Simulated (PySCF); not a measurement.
These 2 structures share the formula [C8H7O3]- (charge -1). Level of theory: PBE0-D3(BJ)/def2-SVP geometry optimisation, gas phase in PySCF. One conformer each; no zero-point energy, no entropy. No frequencies were run at this level. Point groups hold within 0.08 Å.

Problem. Order them by energy at this level, lowest first, and give relative energies in kJ/mol.
A. `[O:1]=[CH:2]\[CH:3]=[CH:4]/[CH:5]=[CH:6]/[CH:7]=[C:8](/[O-:9])[CH:10]=[O:11]` (charge -1) with O1–C2–C3–C4 180°, C3–C4–C5–C6 180°, C5–C6–C7–C8 180°, C7–C8–C10–O11 -2°
B. `[O:1]=[CH:2]/[CH:3]=[C:4]([CH:5]=[O:6])/[CH:7]=[CH:8]\[CH:9]=[CH:10]\[O-:11]` (charge -1) with O1–C2–C3–C4 -179°, C3–C4–C5–O6 -37°, C3–C4–C7–C8 172°, C7–C8–C9–C10 178°

Solution. A (0.0), B (20.0).

Neighbours under 21 kJ/mol apart (O=C\C=C/C=C/C=C(/[O-])C=O and O=C/C=C(C=O)/C=C\C=C\[O-]) can change places with a better method, another conformer or zero-point energy.

| SMILES | E (Eh) | E rel (kJ/mol) | dipole about centre of mass (D) | point group | A, B, C (MHz) |
| --- | --- | --- | --- | --- | --- |
| O=C\C=C/C=C/C=C(/[O-])C=O | -533.76049 | 0.0 | 2.76 | – | 3373, 336.6, 306.0 |
| O=C/C=C(C=O)/C=C\C=C\[O-] | -533.75286 | 20.0 | 2.39 | C1 | 3192, 421.3, 375.0 |

Of two timed runs behind this (PBE0-D3(BJ)/def2-SVP geometry optimisation; inputs of 18 atoms), the shorter took 2.9 min of wall time and the longer 3.3 min, on one thread of AMD EPYC 9R14 or Arm Neoverse V2. The hosts were shared with other jobs.
